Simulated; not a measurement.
A CCSD(T) single point on `FC1N[SiH2]1`.

```yaml
crystal:
  periodic: [false, false, false]
  atoms:
    - {symbol: F, position_ang: [-2.042987, -0.100225, -0.004187]}
    - {symbol: C, position_ang: [-0.772036, 0.433623, -0.064227]}
    - {symbol: N, position_ang: [0.110973, -0.007722, 0.959133]}
    - {symbol: Si, position_ang: [0.726042, -0.542750, -0.538632]}
    - {symbol: H, position_ang: [-0.867534, 1.505493, -0.241328]}
    - {symbol: H, position_ang: [0.337269, 0.518437, 1.786248]}
    - {symbol: H, position_ang: [1.890708, 0.134303, -1.159240]}
    - {symbol: H, position_ang: [0.709867, -1.998359, -0.793567]}
basis:
  gaussian: {orbitals: def2-SVP}
correlation: {method: ccsd_t}
```

```sh
$ dft run in.yaml --threads 2 --pin off --events-out ev --progress --plain --max-ram 4352MiB
```

Output of the program, abridged:

```
Functional definition: HF
  name "HF"
  cite "Fock, Z. Phys. 61, 126 (1930) doi:10.1007/BF01340294"
  parent pbe
  exchange = exact_x
  correlation = 0
790 factors; integrals over basis functions are off by at most 1.4e-3 eV
mean field evaluation 1: about -13132.8768 eV, gradient 3.2e1 eV
mean field evaluation 2: about -13132.9387 eV, gradient 3.2e1 eV
mean field evaluation 4: about -13135.3589 eV, gradient 3.1e0 eV
mean field evaluation 8: about -13135.3951 eV, gradient 2.4e-1 eV
mean field -13135.39534785 eV, -482.7168755428 hartree, gradient 9.3e-7 eV, S^2 0.000000; 0 other end points of the search recorded, 0 dependent functions left out
8 core orbitals not correlated: weight in the atoms' cores, before any rotation towards them, 1.000 or more for the frozen orbitals, at most 0.000 for the correlated occupied ones
reference -13135.39534785 eV, -482.7168755428 hartree; 12, 12 occupied and 60, 60 virtual orbitals, 790 factors
second order -15.82615142 eV of doubles, -0.00000000 eV of singles
cycle   1  -16.23280882 eV  change   -4.1e-1 eV  update   9.5e-2
cycle   2  -16.66163695 eV  change   -4.3e-1 eV  update   2.8e-2
cycle   3  -16.76670531 eV  change   -1.1e-1 eV  update   1.6e-2
cycle   4  -16.76111533 eV  change    5.6e-3 eV  update   4.0e-3
cycle   5  -16.75891287 eV  change    2.2e-3 eV  update   2.0e-3
cycle   6  -16.75924799 eV  change   -3.4e-4 eV  update   6.3e-4
cycle   7  -16.75900934 eV  change    2.4e-4 eV  update   2.4e-4
cycle   8  -16.75890606 eV  change    1.0e-4 eV  update   7.9e-5
cycle   9  -16.75892837 eV  change   -2.2e-5 eV  update   3.2e-5
cycle  10  -16.75894034 eV  change   -1.2e-5 eV  update   1.2e-5
perturbative correction -0.45678196 eV, -0.0167864274 hartree
Total energy: -13152.61107015 eV, -483.3495416682 hartree
```

Hardware: 2 threads of an Arm Neoverse V1 on a shared host. Wall time 2.5 s, peak host memory 0.37 GiB.

Correlation energy per correlated electron: -0.717 eV. T1 diagnostic: 0.0136.
